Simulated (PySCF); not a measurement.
Calculated NMR data

[PySCF: PBE0/pcSseg-1 with gauge-including orbitals; geometry from GFN2-xTB; one conformer; isolated molecule; equivalent nuclei averaged; non-relativistic Hamiltonian]

Referencing at the same level of theory: $^{1}$H (31.72 ppm), $^{13}$C (186.93 ppm) vs TMS. Splittings of carbon signals by F and P are missing where no couplings were computed. Where no couplings were computed, multiplicities follow the n + 1 count of equivalent neighbours, and m marks all less simple cases (inequivalent or close neighbours, rings, F or P nearby). Shifts are as computed. Against solution values, carbons near 30 ppm lie about +3 ppm off and those near 130 ppm about +5 ppm. Of 1211 compounds with measured shifts, 218 miss one by over three times the rms of a fit or turn the order of signals round; such compounds aren't used in these exercises. OH and NH positions are gas-phase values without hydrogen bonding to other molecules.

**1.** SMILES C[C@@]1(OC(F)F)CO1, C₄H₆F₂O₂. $^{1}$H NMR (600 MHz, computed): δ 6.58 (m, 1H), 2.89 (m, 1H), 2.45 (m, 1H), 1.80 (s, 3H). $^{13}$C{$^{1}$H} NMR (computed): δ 123.8, 80.1, 53.1, 22.6.

**2.** SMILES CC(C)[Si@H](O)[SiH3], C₃H₁₂OSi₂. $^{1}$H NMR (600 MHz, computed): δ 5.51 (m, 1H), 3.34 (d, 3H), 1.17 (d, 3H), 1.14 (d, 3H), 0.90 (br s, 1H), 0.68 (m, 1H). $^{13}$C{$^{1}$H} NMR (computed): δ 22.1 (CH), 20.4 (CH3), 19.5 (CH3).

Of two timed runs behind this (PBE0/pcSseg-1 NMR shielding; inputs of 14 to 18 atoms), the shorter took 33 s of wall time and the longer 52 s, on one thread of Arm Neoverse N1 (where recorded). Some hosts were shared with other jobs.
